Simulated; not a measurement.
The same path of C2H8BN + CH4 (17 atoms, charge 0, multiplicity 1) was run twice with different band settings. Lost on the way: H7–C8. Made: B1–C8, N2–H7.

All numbers below come from RKS BHLYP/6-31G.

Relaxed end points:

```xyz
17
Properties=species:S:1:pos:R:3
B -1.605 0.015 0.270
N -0.781 0.655 -0.648
C -0.436 0.086 -1.946
C -0.190 1.967 -0.416
H -2.055 -1.051 0.006
H -1.845 0.546 1.305
H 1.099 -1.129 1.181
C 1.611 -1.793 1.871
H -0.898 -0.886 -2.055
H -0.782 0.731 -2.754
H 0.643 -0.025 -2.045
H 0.897 1.916 -0.467
H -0.526 2.681 -1.167
H -0.476 2.330 0.562
H 0.897 -2.188 2.586
H 2.062 -2.612 1.320
H 2.384 -1.243 2.398
```

```xyz
17
Properties=species:S:1:pos:R:3
B -0.509 -0.357 0.963
N 0.249 0.545 -0.233
C 0.349 -0.199 -1.510
C -0.438 1.844 -0.409
H -1.603 -0.580 0.493
H -0.568 0.417 1.893
H 1.181 0.709 0.127
C 0.370 -1.665 1.283
H 0.914 -1.107 -1.351
H -0.653 -0.463 -1.823
H 0.828 0.405 -2.276
H 0.048 2.443 -1.175
H -1.464 1.646 -0.694
H -0.438 2.370 0.536
H -0.071 -2.174 2.140
H 0.403 -2.398 0.473
H 1.403 -1.435 1.562
```

Common settings: spring 5.0 eV/Å²; optimiser quadratic models (default); start path through a guess of the saddle point; force threshold 0.03 eV/Å; iteration limit 60; end points relaxed.

| run | movable images | climbing image |
| --- | --- | --- |
| 1 | 7 | yes |
| 2 | 8 | no |

Q: What does each run give, and how far can it be trusted?

A: Run 1: converged after 17 iterations, highest image 2.779 eV above the first end. The profile has 2 maxima (images 3, 5) with wells between them (image 4): this band takes more than one step, which may be the mechanism or a detour left from its start path. Neighbouring images differ by up to 2.4 eV, so the band resolves the path poorly. A vibrational analysis at the climbing image gives one clearly imaginary mode, 1671i cm⁻¹: a first-order saddle point.
Run 2: converged after 11 iterations, highest image 1.661 eV above the first end. Neighbouring images differ by up to 1.3 eV, so the band resolves the path poorly. No image climbed, so the highest image needn't sit at the top of the path.
The orbitals stay closed-shell, which can raise the energy where a bond breaks towards radicals; this wasn't checked here. Limits of this set-up: no polarisation functions.

Wall-clock times: BHLYP/6-31G relaxation (2 runs, 17 atoms), 40 to 44 s each; BHLYP/6-31G vibrational analysis, 3.5 min; BHLYP/6-31G path search (2 runs, 17 atoms), 4.1 to 5.2 min each. They ran on one thread of Intel Xeon 6975P-C (Granite Rapids). Launch command: `dft run input.yaml --threads 1 --pin off --max-ram 2048MiB --backend cpu --events-out ev --progress --plain --runs-dir out`. Each time covers all that its run computed. The hosts were shared, and the program was a development build.
